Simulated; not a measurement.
Results of a calculation; reference values are marked as such.
Cm94+, configuration [He] (the NIST ground configuration). Code: a radial shooting solver on a logarithmic mesh with Libxc functionals. Model: Dirac Kohn-Sham, exchange-only PBE, spin-unpolarised, spherical densities, finite nucleus; Fermi nuclear charge, rms radius 5.8153 fm.

Normalised radial functions P(r) = r R(r) (large component), r in bohr:

r	1s1/2
0.0008095	2.7577
0.0008699	2.8880
0.0009349	3.0230
0.001005	3.1628
0.00108	3.3073
0.00117	3.4732
0.001257	3.6273
0.001351	3.7858
0.001452	3.9484
0.00156	4.1150
0.001676	4.2852
0.001802	4.4587
0.001952	4.6547
0.002097	4.8334
0.002254	5.0138
0.002422	5.1950
0.002603	5.3762
0.002797	5.5565
0.003006	5.7349
0.003256	5.9293
0.0035	6.0995
0.003761	6.2637
0.004042	6.4204
0.004343	6.5677
0.004668	6.7040
0.005016	6.8273
0.005434	6.9466
0.005839	7.0359
0.006275	7.1057
0.006744	7.1539
0.007247	7.1785
0.007788	7.1774
0.00837	7.1487
0.009067	7.0824
0.009744	6.9902
0.01047	6.8661
0.01125	6.7094
0.01209	6.5199
0.013	6.2981
0.01397	6.0448
0.01513	5.7287
0.01626	5.4157
0.01747	5.0788
0.01878	4.7220
0.02018	4.3497
0.02169	3.9671
0.0233	3.5797
0.02525	3.1505
0.02713	2.7718
0.02916	2.4062
0.03133	2.0590
0.03367	1.7349
0.03618	1.4377
0.03889	1.1703
0.04212	0.9103
0.04527	0.7104
0.04865	0.5421
0.05228	0.4039

1s1/2: eigenvalue -143249 eV, 0 radial nodes, <r> = 0.0127 bohr, 90 % of the charge inside 0.0237 bohr.

Time and hardware: the run behind this took 0.01 s on one thread (processor not recorded).
